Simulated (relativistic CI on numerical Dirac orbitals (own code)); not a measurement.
## Inner-shell lines of Bi⁵¹⁺

Calculated at this level of theory: Dirac-Coulomb-Breit CI, orbitals from a KLI potential per configuration, model QED (radiative potential, 1s self-energy scaled to tabulated hydrogen-like ionisation energies), unscaled Slater integrals (own radial code, finite nucleus).

Configuration list (outside the closed core 1s2 2s2 3s2 3p6 3d10): 2p⁶4s²4p², 2p⁵4s²4p²4d, 2p⁵4s²4p²5s, 2p⁵4s²4p²5d, 2p⁵4s4p³5s, 2p⁶4s4p³. Levels of other configurations are missing.

The table holds the strongest lines. The upper levels have an inner-shell vacancy. Auger decay, open to those above the ionisation limit, is not computed, and radiative decays to configurations outside the model are missing too. Absolute energies can be off by a few tenths of a per cent, so close lines can change order. LS names give the leading component, which can be well under half, for lower levels too. Brackets number the levels in order of energy.

| E (eV) | Upper | Lower | A (s⁻¹) | gA (s⁻¹) |
| --- | --- | --- | --- | --- |
| 13514.5 | 2p⁵4s²4p²4d ³D°3 [64] | 2p⁶4s²4p² ¹D2 [3] | 3.22e+14 | 2.25e+15 |
| 13514.7 | 2p⁵4s²4p²4d ³D°3 [104] | 2p⁶4s²4p² ³P2 [6] | 8.80e+14 | 6.16e+15 |
| 13515.6 | 2p⁵4s²4p²4d ³D°2 [61] | 2p⁶4s²4p² ³P1 [2] | 6.95e+14 | 3.48e+15 |
| 13516.3 | 2p⁵4s²4p²4d ³D°3 [66] | 2p⁶4s²4p² ¹D2 [3] | 3.61e+14 | 2.53e+15 |
| 13516.8 | 2p⁵4s²4p²4d ³D°1 [23] | 2p⁶4s²4p² ³P0 [1] | 9.83e+14 | 2.95e+15 |
| 13521.4 | 2p⁵4s²4p²4d ³P°2 [108] | 2p⁶4s²4p² ³P2 [6] | 3.81e+14 | 1.91e+15 |
| 13523.3 | 2p⁵4s²4p²4d ¹F°3 [71] | 2p⁶4s²4p² ¹D2 [3] | 2.48e+14 | 1.73e+15 |
| 13525.0 | 2p⁵4s²4p²4d ¹D°2 [74] | 2p⁶4s²4p² ¹D2 [3] | 7.35e+14 | 3.67e+15 |
| 13526.1 | 2p⁵4s²4p²4d ³D°1 [68] | 2p⁶4s²4p² ³P1 [2] | 4.64e+14 | 1.39e+15 |
| 13526.6 | 2p⁵4s²4p²4d ³P°1 [75] | 2p⁶4s²4p² ¹D2 [3] | 7.59e+14 | 2.28e+15 |
| 13530.7 | 2p⁵4s²4p²4d ¹P°1 [112] | 2p⁶4s²4p² ³P2 [6] | 3.96e+14 | 1.19e+15 |
| 13536.1 | 2p⁵4s²4p²4d ¹P°1 [114] | 2p⁶4s²4p² ³P2 [6] | 3.85e+14 | 1.16e+15 |
| 13537.0 | 2p⁵4s²4p²4d ³P°2 [115] | 2p⁶4s²4p² ³P2 [6] | 3.62e+14 | 1.81e+15 |
| 14553.3 | 2p⁵4s²4p²5d ³D°1 [141] | 2p⁶4s²4p² ³P0 [1] | 4.60e+14 | 1.38e+15 |
| 14556.5 | 2p⁵4s²4p²5d ¹D°2 [213] | 2p⁶4s²4p² ¹D2 [3] | 3.11e+14 | 1.55e+15 |
| 14557.1 | 2p⁵4s²4p²5d ³D°1 [201] | 2p⁶4s²4p² ³P1 [2] | 4.39e+14 | 1.32e+15 |
| 14557.2 | 2p⁵4s²4p²5d ³D°2 [202] | 2p⁶4s²4p² ³P1 [2] | 3.59e+14 | 1.79e+15 |
| 14557.9 | 2p⁵4s²4p²5d ¹F°3 [215] | 2p⁶4s²4p² ¹D2 [3] | 2.08e+14 | 1.46e+15 |
| 14558.5 | 2p⁵4s²4p²5d ¹P°1 [217] | 2p⁶4s²4p² ¹D2 [3] | 4.42e+14 | 1.33e+15 |
| 14559.8 | 2p⁵4s²4p²5d ³D°3 [287] | 2p⁶4s²4p² ³P2 [6] | 2.31e+14 | 1.61e+15 |
| 14561.5 | 2p⁵4s²4p²5d ³P°2 [288] | 2p⁶4s²4p² ³P2 [6] | 3.59e+14 | 1.80e+15 |
| 14562.3 | 2p⁵4s²4p²5d ³P°1 [289] | 2p⁶4s²4p² ³P2 [6] | 4.27e+14 | 1.28e+15 |
| 15767.0 | 2p⁵4s²4p²4d ³D°2 [321] | 2p⁶4s²4p² ¹D2 [3] | 2.67e+14 | 1.33e+15 |
| 15770.1 | 2p⁵4s²4p²4d ³D°1 [313] | 2p⁶4s²4p² ³P0 [1] | 6.65e+14 | 2.00e+15 |
| 15770.6 | 2p⁵4s²4p²4d ³P°1 [320] | 2p⁶4s²4p² ³P1 [2] | 6.12e+14 | 1.84e+15 |
| 15771.8 | 2p⁵4s²4p²4d ¹F°3 [323] | 2p⁶4s²4p² ¹D2 [3] | 6.24e+14 | 4.37e+15 |
| 15772.6 | 2p⁵4s²4p²4d ³D°2 [321] | 2p⁶4s²4p² ³P1 [2] | 3.81e+14 | 1.91e+15 |
| 15781.0 | 2p⁵4s²4p²4d ³D°1 [351] | 2p⁶4s²4p² ³P2 [6] | 5.69e+14 | 1.71e+15 |
| 15781.1 | 2p⁵4s²4p²4d ³P°2 [352] | 2p⁶4s²4p² ³P2 [6] | 5.66e+14 | 2.83e+15 |
| 15784.1 | 2p⁵4s²4p²4d ³D°2 [325] | 2p⁶4s²4p² ¹D2 [3] | 2.17e+14 | 1.08e+15 |
| 15784.2 | 2p⁵4s²4p²4d ³P°1 [326] | 2p⁶4s²4p² ¹D2 [3] | 5.93e+14 | 1.78e+15 |
| 15786.0 | 2p⁵4s²4p²4d ³D°3 [353] | 2p⁶4s²4p² ³P2 [6] | 6.25e+14 | 4.38e+15 |
| 16840.0 | 2p⁵4s²4p²5d ³D°2 [401] | 2p⁶4s²4p² ³P1 [2] | 2.53e+14 | 1.27e+15 |
| 16844.1 | 2p⁵4s²4p²5d ³P°2 [453] | 2p⁶4s²4p² ³P2 [6] | 2.92e+14 | 1.46e+15 |
| 16844.8 | 2p⁵4s²4p²5d ³D°3 [455] | 2p⁶4s²4p² ³P2 [6] | 3.05e+14 | 2.13e+15 |

The calculation behind this took 2.4 s on one thread (processor not recorded).
